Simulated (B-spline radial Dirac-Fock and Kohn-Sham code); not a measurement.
**Muonic X-ray lines of ¹⁸⁷Re**

Nucleus: ¹⁸⁷Re, uniformly charged sphere, rms radius 5.3698 fm (measured, Angeli and Marinova 2013).

The run's input, task.json:

```json
{"items": [{
  "Z": 75,
  "q": 0,
  "cfg": [[1, 0, 2], [2, 0, 2], [2, 1, 6], [3, 0, 2], [3, 1, 6], [3, 2, 10], [4, 0, 2], [4, 1, 6], [4, 2, 10], [4, 3, 14], [5, 0, 2], [5, 1, 6], [5, 2, 5], [6, 0, 2]],
  "A": 187,
  "rrms": 5.3698,
  "do": "muonic",
  "nuclei": [[187, 186.955752, 5.3698, "measured", "sphere"]]
}]}
```

Run with: `python xray2_run.py task.json out`

The computed values come from a radial B-spline solver: the Dirac equation of a negative muon with reduced mass in the field of a spherical finite nucleus, with the Uehling potential to all orders; nuclear polarisation, deformation, hyperfine structure, self-energy, higher-order vacuum polarisation, relativistic recoil and electron screening are left out. For strongly deformed nuclei the low levels mix with nuclear rotations, which this model lacks.

```csv
transition,energy (keV),"point nucleus, no QED (keV)"
2p3/2 → 1s1/2,5433,13190
2p1/2 → 1s1/2,5285,12820
3p3/2 → 1s1/2,7586,15420
3d5/2 → 2p3/2,2133,2259
3d3/2 → 2p1/2,2251,2593
4f7/2 → 3d5/2,783.3,779.0
4f5/2 → 3d3/2,807.1,803.5
5g9/2 → 4f7/2,360.3,358.6
6h11/2 → 5g9/2,194.9,194.3
```

The 2p fine-structure splitting is 147.8 keV, and 2s lies 973.9 keV above 2p1/2.
